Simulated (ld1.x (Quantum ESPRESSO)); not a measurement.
# Pseudopotential generation for boron: PAW, PBE, fully relativistic.

ld1.x (Quantum ESPRESSO) 7.5 was run on this input:

```
&input
   title='B', zed=5., rel=2, dft='PBE', iswitch=3,
   config='[He] 2s2 2p1 3d-2', rel_dist='average',
   nld=5, rlderiv=2.95, eminld=-3.0, emaxld=5.0, deld=0.02
 /
 &inputp
   pseudotype=3, lpaw=.true., tm=.true., lloc=-1, rcloc=1.20,
   nlcc=.true., new_core_ps=.true., rcore=1.20,
   which_augfun='GAUSS', rmatch_augfun=1.05,
   file_pseudopw='B.UPF', file_wfcaegen='ae.wfc', file_wfcncgen='nc.wfc', file_beta='beta', file_chi='chi', file_wfcusgen='us.wfc'
 /
5
2S  1  0   2.00   0.00  1.15  1.25  0.0
2S  1  0   0.00   0.90  1.15  1.25  0.0
2P  2  1   1.00   0.00  2.35  2.60  0.0
2P  2  1   0.00   1.05  2.35  2.60  0.0
3D  3  2  -2.00   0.25  2.50  2.70  0.0
 &test
   configts(1)='2s2 2p1'
 /
```

Command:

```bash
ld1.x < B.in > B.out
```

Output (shortened: banner, matrices, multipoles, cross overlaps and the repeated all-electron block are left out):

```
Program LD1 v.7.5

     !!!!!!!!!!!!!!!!!!! WARNING !!!!!!!!!!!!!!!!!!!!!!!
     Message from routine ld1_readin:
     US requires at least two energies per channel 3D
     !!!!!!!!!!!!!!!!!!!!!!!!!!!!!!!!!!!!!!!!!!!!!!!!!!!

     !!!!!!!!!!!!!!!!!!! WARNING !!!!!!!!!!!!!!!!!!!!!!!
     Message from routine ld1_readin:
     US requires at least two energies per channel 3D
     !!!!!!!!!!!!!!!!!!!!!!!!!!!!!!!!!!!!!!!!!!!!!!!!!!!
     --------------------------- All-electron run ----------------------------

     B
     dirac relativistic calculation

     atomic number is  5.00
     dft =PBE   lsd =0 sic =0 latt =0  beta=0.20 tr2=1.0E-14
     Exchange-correlation= PBE
                           (   1   4   3   4   0   0   0)
     mesh =1059 r(mesh) = 101.04461 a.u. xmin = -7.00 dx = 0.01250
     1 Ry =  13.60569312 eV, c = 137.03599908

     n l j   nl                  e(Ry)          e(Ha)          e(eV)
     Spin orbit split results
     1 0 0.5 1S 1( 2.00)       -13.2730        -6.6365      -180.5880
     2 0 0.5 2S 1( 2.00)        -0.6940        -0.3470        -9.4430
     2 1 0.5 2P 1( 0.33)        -0.2653        -0.1326        -3.6091
     2 1 1.5 2P 1( 0.67)        -0.2650        -0.1325        -3.6058
     Averaged results
     1 0     1S 1( 2.00)       -13.2730        -6.6365      -180.5880
     2 0     2S 1( 2.00)        -0.6940        -0.3470        -9.4430
     2 1     2P 1( 1.00)        -0.2651        -0.1326        -3.6069

     final scf error:  2.9E-15 reached in  19 iterations

     Etot =     -49.206722 Ry,     -24.603361 Ha,    -669.491562 eV

     Ekin =      49.039698 Ry,      24.519849 Ha,     667.219076 eV
     Encl =    -113.773796 Ry,     -56.886898 Ha,   -1547.971354 eV
     Eh   =      23.126197 Ry,      11.563098 Ha,     314.647939 eV
     Exc  =      -7.598821 Ry,      -3.799410 Ha,    -103.387223 eV

     normalization and overlap integrals

     s(1S/1S) =  1.000000  <r> =   0.3294  <r2> =    0.1474  r(max) =   0.2103
     s(2S/2S) =  1.000000  <r> =   1.9516  <r2> =    4.5978  r(max) =   1.5152
     s(2P/2P) =  1.000000  <r> =   2.3009  <r2> =    6.8863  r(max) =   1.5731
     s(2P/2P) =  1.000000  <r> =   2.3019  <r2> =    6.8924  r(max) =   1.5731

     ------------------------ End of All-electron run ------------------------

     --------------------- Generating PAW atomic setup --------------------

      Generating local potential from pseudized AE potential:
      Matching radius rcloc =   1.2000

      Local pseudo, rcloc= 1.210 Estimated cut-off energy=    16.01 Ry

      Computing core charge for nlcc:

       r > 1.21 : true rho core
      Core charge pseudized with two Bessel functions
      Integrated core pseudo-charge :   0.16

     Fully relativistic calculation: |psi|^2

     Wfc 2S LC norm =  0.99997215 SC norm =  0.00002700 missing  0.00000085
     Speed at rcutus      0.945 a.u.,  v/c =  0.006899,  (v/c)^2 =  0.00004759

     Wfc 2P LC norm =  0.99998051 SC norm =  0.00001938 missing  0.00000011
     Speed at rcutus      0.294 a.u.,  v/c =  0.002142,  (v/c)^2 =  0.00000459

     Wfc 2P LC norm =  0.99998052 SC norm =  0.00001759 missing  0.00000188
     Speed at rcutus      0.294 a.u.,  v/c =  0.002143,  (v/c)^2 =  0.00000459
      Wfc-us  2S rcutus= 1.241  Estimated cut-off energy=    27.54 Ry
      Wfc-us  2S rcutus= 1.241  Estimated cut-off energy=    29.95 Ry
      Wfc-us  2P rcutus= 2.626  Estimated cut-off energy=    11.36 Ry
      Wfc-us  2P rcutus= 2.626  Estimated cut-off energy=    11.36 Ry
      Wfc-us  2P rcutus= 2.626  Estimated cut-off energy=    22.87 Ry
      Wfc-us  2P rcutus= 2.626  Estimated cut-off energy=    22.87 Ry
      Wfc-us  3D rcutus= 2.693  Estimated cut-off energy=    14.30 Ry
      Wfc-us  3D rcutus= 2.693  Estimated cut-off energy=    14.30 Ry

     Required augmentation: GAUSS   radius:    1.050000
     Message from routine us2paw:
     GAUSS augmentation functions are ususally harder than BESSEL; use BESSEL instead unless you have discontinuity in local potential

     Estimated PAW energy =  -10.967394 Ryd

     ------------------- End of pseudopotential generation -------------------

     Computing logarithmic derivative in   2.95746
     Computing logarithmic derivative in   2.95746
     Computing the partial wave expansion
     R is outside the sphere for l=    0 j= 0.50
     R is outside the sphere for l=    0 j= 0.50
     R is outside the sphere for l=    1 j= 0.50
     R is outside the sphere for l=    1 j= 0.50
     R is outside the sphere for l=    1 j= 1.50
     R is outside the sphere for l=    1 j= 1.50
     R is outside the sphere for l=    2 j= 1.50
     R is outside the sphere for l=    2 j= 2.50

     ---------------------- Testing the pseudopotential ----------------------

     B
     dirac relativistic calculation

     atomic number is  5.00   valence charge is  3.00
     dft = SLA  PW   PBX  PBC   lsd =0 sic =0 latt =0  beta=0.20 tr2=1.0E-14
     mesh =1059 r(mesh) = 101.04461 xmin = -7.00 dx = 0.01250

     n l  j  nl             e AE (Ry)       e PS (Ry)    De AE-PS (Ry)
     1 0 0.5 2S   1( 2.00)       -0.69405       -0.69405        0.00000
     2 1 0.5 2P   1( 0.33)       -0.26526       -0.26526        0.00000
     2 1 1.5 2P   1( 0.67)       -0.26502       -0.26502        0.00000

     eps = 1.7E-16  iter =  4

     Etot =     -49.206722 Ry,     -24.603361 Ha,    -669.491562 eV
     Etotps =   -10.967403 Ry,      -5.483702 Ha,    -149.219123 eV

     Ekin =       5.650238 Ry,       2.825119 Ha,      76.875401 eV
     Encl =     -13.017778 Ry,      -6.508889 Ha,    -177.115898 eV
     Ehrt =       3.998959 Ry,       1.999479 Ha,      54.408605 eV
     Ecxc =      -7.598821 Ry,      -3.799411 Ha,    -103.387232 eV
     (Ecc =      -0.112491 Ry,      -0.056246 Ha,      -1.530519 eV)

     ---------------------- End of pseudopotential test ----------------------
```

Generation and configuration tests took about 2.2 s on one core of a shared server CPU.

Transferability test of the new file with ld1.x, input:

```
&input
   title='B', zed=5., rel=2, dft='PBE', iswitch=2,
   config='[He] 2s2 2p1 3d-2', rel_dist='average'
 /
 &test
   file_pseudo='B.UPF', nconf=8,
   configts(1)='2s2 2p1',
   configts(2)='2s2 2p0',
   configts(3)='2s1 2p0',
   configts(4)='2s2 2p0.5',
   configts(5)='2s2 2p1.3',
   configts(6)='2s0 2p3',
   configts(7)='2s1 2p2',
   configts(8)='2s1 2p1'
 /
```

```bash
ld1.x < B.test.in > B.test.out
```

Pseudopotential blocks of its output, shortened (energy terms left out):

```
     ---------------------- Testing the pseudopotential ----------------------

     n l  j  nl             e AE (Ry)       e PS (Ry)    De AE-PS (Ry)
     1 0 0.5 2S   1( 2.00)       -0.69405       -0.69405        0.00000
     2 1 0.5 2P   1( 0.33)       -0.26526       -0.26526        0.00000
     2 1 1.5 2P   1( 0.67)       -0.26502       -0.26502        0.00000

     eps = 1.7E-16  iter =  4

     Etot =     -49.206722 Ry,     -24.603361 Ha,    -669.491561 eV
     Etotps =   -10.967403 Ry,      -5.483702 Ha,    -149.219123 eV

     ---------------------- End of pseudopotential test ----------------------
```

The test run then stopped with an error in new_paw_hamiltonian: “negative rho”.
